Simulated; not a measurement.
All-electron atom: the nobelium ion No3+ in [Rn] 5f13.

Method: Dirac Kohn-Sham, PBEsol, spin-unpolarised, spherical densities, finite nucleus; open shells fill j = l - 1/2 first; Fermi nuclear charge, rms radius 5.9 fm (estimated from 0.836 A^(1/3) + 0.57 fm); computed with a radial shooting solver on a logarithmic mesh with Libxc functionals.

Energy parts (eV):
total: -1000004.37
kinetic: 1305888.22
electron-nucleus: -2654914.79
Hartree: 364634.11
exchange-correlation: -15611.92

Orbitals (lengths in bohr, moments of r in powers of bohr; <r^-3> diverges for s and p1/2; r(max) is where P^2 peaks; r(90%) holds 90 % of the orbital's charge):
1s1/2: occ. 2; eigenvalue (eV) -149453.1; <1/r> 149.4; r(90%) 0.0218; r(max) 0.006639
2s1/2: occ. 2; eigenvalue (eV) -29098.51; <1/r> 38.78; r(90%) 0.0765; r(max) 0.04115
2p1/2: occ. 2; eigenvalue (eV) -28215.19; <1/r> 38.90; r(90%) 0.0654; r(max) 0.02831
2p3/2: occ. 4; eigenvalue (eV) -21732.53; <r^-3> 51750; <1/r> 25.71; r(90%) 0.0810; r(max) 0.03865
3s1/2: occ. 2; eigenvalue (eV) -7597.706; <1/r> 13.90; r(90%) 0.186; r(max) 0.1170
3p1/2: occ. 2; eigenvalue (eV) -7181.076; <1/r> 13.85; r(90%) 0.178; r(max) 0.1074
3p3/2: occ. 4; eigenvalue (eV) -5647.732; <r^-3> 13440; <1/r> 10.34; r(90%) 0.207; r(max) 0.1277
3d3/2: occ. 4; eigenvalue (eV) -4991.988; <r^-3> 2418; <1/r> 10.24; r(90%) 0.184; r(max) 0.09729
3d5/2: occ. 6; eigenvalue (eV) -4702.016; <r^-3> 1738; <1/r> 9.621; r(90%) 0.191; r(max) 0.1025
4s1/2: occ. 2; eigenvalue (eV) -2065.873; <1/r> 5.963; r(90%) 0.387; r(max) 0.2592
4p1/2: occ. 2; eigenvalue (eV) -1869.702; <1/r> 5.863; r(90%) 0.387; r(max) 0.2540
4p3/2: occ. 4; eigenvalue (eV) -1449.668; <r^-3> 3754; <1/r> 4.661; r(90%) 0.441; r(max) 0.2921
4d3/2: occ. 4; eigenvalue (eV) -1140.405; <r^-3> 648.3; <1/r> 4.491; r(90%) 0.442; r(max) 0.2785
4d5/2: occ. 6; eigenvalue (eV) -1066.723; <r^-3> 451.5; <1/r> 4.271; r(90%) 0.458; r(max) 0.2889
4f5/2: occ. 6; eigenvalue (eV) -659.0460; <r^-3> 118.3; <1/r> 4.038; r(90%) 0.448; r(max) 0.2400
4f7/2: occ. 8; eigenvalue (eV) -638.3322; <r^-3> 109.0; <1/r> 3.956; r(90%) 0.455; r(max) 0.2444
5s1/2: occ. 2; eigenvalue (eV) -500.9746; <1/r> 2.720; r(90%) 0.770; r(max) 0.5249
5p1/2: occ. 2; eigenvalue (eV) -418.5772; <1/r> 2.610; r(90%) 0.797; r(max) 0.5341
5p3/2: occ. 4; eigenvalue (eV) -307.6336; <r^-3> 984.1; <1/r> 2.145; r(90%) 0.914; r(max) 0.6093
5d3/2: occ. 4; eigenvalue (eV) -187.0996; <r^-3> 146.8; <1/r> 1.927; r(90%) 1.02; r(max) 0.6419
5d5/2: occ. 6; eigenvalue (eV) -170.7921; <r^-3> 100.0; <1/r> 1.836; r(90%) 1.06; r(max) 0.6652
6s1/2: occ. 2; eigenvalue (eV) -93.5345; <1/r> 1.133; r(90%) 1.70; r(max) 1.095
6p1/2: occ. 2; eigenvalue (eV) -68.3993; <1/r> 1.013; r(90%) 1.90; r(max) 1.180
6p3/2: occ. 4; eigenvalue (eV) -50.6964; <r^-3> 145.8; <1/r> 0.8169; r(90%) 2.27; r(max) 1.395
5f5/2: occ. 6; eigenvalue (eV) -37.6934; <r^-3> 14.83; <1/r> 1.337; r(90%) 1.57; r(max) 0.7742
5f7/2: occ. 7; eigenvalue (eV) -35.2280; <r^-3> 13.20; <1/r> 1.296; r(90%) 1.63; r(max) 0.7908
7s1/2: occ. 0; eigenvalue (eV) -24.9619; <1/r> 0.4452; r(90%) 4.04; r(max) 2.607
6d3/2: occ. 0; eigenvalue (eV) -24.2983; <r^-3> 11.36; <1/r> 0.5715; r(90%) 3.29; r(max) 1.836
6d5/2: occ. 0; eigenvalue (eV) -23.0707; <r^-3> 7.467; <1/r> 0.5422; r(90%) 3.44; r(max) 1.930

The highest occupied level is 5f7/2 at -35.228 eV. The density falls to 0.001 e/bohr^3 at r = 3.26 bohr. Summed over all electrons, <r^2> = 47.05 bohr^2, which gives a Langevin (diamagnetic) susceptibility term of -37.3 x 10^-6 cm^3/mol. The electron density at the nucleus is 1.447e+07 e/bohr^3. For comparison, the ionisation energy in NIST's Atomic Spectra Database is 41.5 eV (semi-empirical). In exact Kohn-Sham theory the highest level is minus the ionisation energy, but local and semilocal functionals leave it too shallow, through self-interaction and a potential that decays too fast; potentials with the right tail come closer.

Beside tabulated values, note that spin-unpolarised runs miss the spin-polarisation part of the exchange energy of open shells.

Cost: the run behind this needed 0.2 s (wall time) on one thread (processor not recorded).
